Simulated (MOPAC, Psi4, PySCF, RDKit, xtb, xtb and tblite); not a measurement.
Two geometries of SMILES OB(O)c1ccccc1, singlet, relaxed at GFN2-xTB with one dihedral held; other torsions can differ between them too.

Structure A

```
16

O     -2.2423    -1.0970     0.8026
B     -1.9575    -0.1756    -0.1762
O     -1.0460     0.7814     0.0896
C     -2.7260    -0.1231    -1.5573
C     -3.5923    -1.1441    -1.9519
C     -4.2580    -1.0942    -3.1631
C     -4.0738    -0.0144    -4.0101
C     -3.2176     1.0096    -3.6402
C     -2.5521     0.9522    -2.4297
H     -3.1629    -1.2942     0.9503
H     -0.6250     0.6955     0.9463
H     -3.7374    -1.9972    -1.3021
H     -4.9218    -1.8981    -3.4483
H     -4.5947     0.0273    -4.9560
H     -3.0691     1.8529    -4.2994
H     -1.8819     1.7466    -2.1382
```

Structure B

```
16

O      2.7796    -1.0176    -0.7641
B      1.9109    -0.0453    -0.3110
O      1.2135    -0.2726     0.8190
C      1.6332     1.2890    -1.1111
C      2.3787     1.6277    -2.2417
C      2.1369     2.7979    -2.9377
C      1.1371     3.6590    -2.5175
C      0.3859     3.3443    -1.3971
C      0.6340     2.1743    -0.7037
H      2.6182    -1.3794    -1.6292
H      1.4262    -1.0974     1.2588
H      3.1664     0.9638    -2.5713
H      2.7281     3.0406    -3.8093
H      0.9456     4.5733    -3.0609
H     -0.3935     4.0151    -1.0647
H      0.0526     1.9258     0.1713
```

### Question
Which is lower in energy at the level PBE0-D3(BJ)/def2-SVP // GFN2-xTB run with Psi4 1.11, and by how much?

### Answer
A is lower, by 2.20 kcal/mol (dihedral H10–O1–B2–O3: 135° in A, 120° in B).

E(B) − E(A) in kcal/mol at the other levels, on the same two geometries: GFN2-xTB (xtb and tblite) 2.41; PBE0/def2-SVP // GFN2-xTB (Psi4) 2.18; PBE/def2-SVP // GFN2-xTB (Psi4) 2.20; PBE-D3(BJ)/def2-SVP // GFN2-xTB (Psi4) 2.22; UFF // GFN2-xTB (RDKit) -2.96; PM3, restricted, heats of formation // GFN2-xTB (MOPAC) 2.15; PM6, restricted, heats of formation // GFN2-xTB (MOPAC) 1.56; GFN1-xTB // GFN2-xTB (xtb) 1.75; restricted B3LYP/6-31G*, spherical d, density fitting // GFN2-xTB (PySCF) 2.27; restricted Hartree-Fock/LANL2DZ, density fitting // GFN2-xTB (PySCF) 1.80; restricted MP2 (frozen core)/6-31G*, spherical d // GFN2-xTB (PySCF) 2.41; restricted LDA (SVWN5)/6-31G*, spherical d, density fitting // GFN2-xTB (PySCF) 2.38.
